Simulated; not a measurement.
A nudged elastic band was laid between two geometries of BrCl2H2In (6 atoms, charge 0, multiplicity 1).

All numbers below come from an electronic-structure code, RKS PBE0-D4/def2-SVP.

```
movable images  : 7
climbing image  : yes
spring          : 5.0 eV/Å²
optimiser       : quadratic models (default)
start path      : through a guess of the saddle point
force threshold : 0.05 eV/Å
iteration limit : 60
end points      : relaxed
```

Image 0:

```xyz
6
Properties=species:S:1:pos:R:3
In -0.491 0.089 -0.821
H 0.693 1.197 -1.356
Cl -0.479 -2.188 -1.397
Cl -2.549 0.738 0.107
H 1.976 0.493 1.578
Br 0.851 -0.328 1.888
```

Image 8:

```xyz
6
Properties=species:S:1:pos:R:3
In -0.620 -0.519 0.192
H 1.170 1.163 -0.805
Cl -0.172 -1.927 -1.604
Cl -2.288 1.084 -0.053
H 1.442 1.070 -0.096
Br 0.467 -0.871 2.367
```

Problem. What changes between the two ends?

Solution. Bonds broken: In1–H2, H5–Br6. Bonds formed: H2–H5. BrCl2H2In becomes BrCl2In + H2.

Problem. Give the energies along the band, and the barrier.

Solution. It converged. The highest image is number 4 of 0 to 8, 58.6 kJ/mol above the first end and 128.4 kJ/mol above the last; the last end lies 69.8 kJ/mol below the first. A vibrational analysis at the climbing image gives one clearly imaginary mode, 999i cm⁻¹: a first-order saddle point. The orbitals stay closed-shell, which can raise the energy where a bond breaks towards radicals; this wasn't checked here.

```
image  path coordinate (Å)  energy (kJ/mol)  In1–H2 (Å)  H5–Br6 (Å)  H2–H5 (Å)
    0                 0.00              0.0        1.71        1.43       3.28
    1                 0.44              2.5        1.71        1.43       2.70
    2                 0.88             11.6        1.72        1.43       2.15
    3                 1.32             29.7        1.75        1.46       1.63
    4                 1.76             58.6        1.87        1.67       1.13
    5                 2.16              8.9        2.08        2.04       0.85
    6                 2.57            -46.6        2.36        2.41       0.78
    7                 2.97            -66.6        2.59        2.85       0.77
    8                 3.37            -69.8        2.65        3.28       0.77
```

Problem. What is the geometry of the highest image?

Solution. 
```xyz
6
Properties=species:S:1:pos:R:3
In -0.485 -0.135 -0.399
H 1.023 0.966 -0.497
Cl -0.327 -2.131 -1.582
Cl -2.493 0.968 -0.006
H 1.271 0.610 0.546
Br 1.011 -0.277 1.939
```

Problem. What are the harmonic wavenumbers there?

Solution. 999i, 60, 82, 103, 211, 325, 360, 404, 954, 958, 1274, 1581 cm⁻¹.

Time of the run: 2.2 min on 2 threads of Intel(R) Xeon(R) 6975P-C (Granite Rapids), with other jobs on the host, peak memory 0.33 GiB.
